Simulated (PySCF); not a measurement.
C7H12FNSi.
InChI=1S/C7H12FNSi/c1-7(8)2-3-10-6(4-7)5-9/h6H,2-4,10H2,1H3/t6-,7+/m0/s1

The closed-shell ground state was solved at several levels (PySCF, density fitting, gas phase, non-relativistic). One conformer (not necessarily the lowest) at the PBE0-D3(BJ)/def2-SVP geometry, without solvent, vibrations or thermal averaging.

```
              level  basis functions  total energy (Eh)  HOMO (eV)  LUMO (eV)  gap (eV)  dipole (D)
     B97-2/pcSseg-1              237          -717.8644      -8.20       0.33      8.53        4.80
CAM-B3LYP/def2-SVPD              303          -717.4761      -9.80       0.74     10.54        4.92
```

(1) Estimate the row for PBE0/pcSseg-1, a basis of 237 functions; the other rows only guide the guess.

(2) Over all these levels, which gives the widest orbital gap and which the narrowest?

(3) How far do the dipole and the HOMO energy spread over the levels?

Results:

(1) Total energy -717.3917 Eh, HOMO -8.44 eV, LUMO 0.32 eV, gap 8.76 eV, dipole 4.81 D.

(2) CAM-B3LYP/def2-SVPD (range-separated hybrid) has the widest, 10.54 eV, and B97-2/pcSseg-1 (global hybrid, 21 % exact exchange) the narrowest, 8.53 eV. Functional and basis both differ between the two, so the spread mixes both effects.

(3) The dipole runs from 4.80 to 4.92 D (mean 4.85 D) and the HOMO from -9.80 to -8.20 eV.

Wall times with 22 atoms in the input: B97-2/pcSseg-1 NMR shielding, 71 s; PBE0/pcSseg-1 NMR shielding, 94 s; TDDFT CAM-B3LYP/def2-SVPD, 17 min. They ran on one thread (processor not recorded). Each time covers all that its run computed.
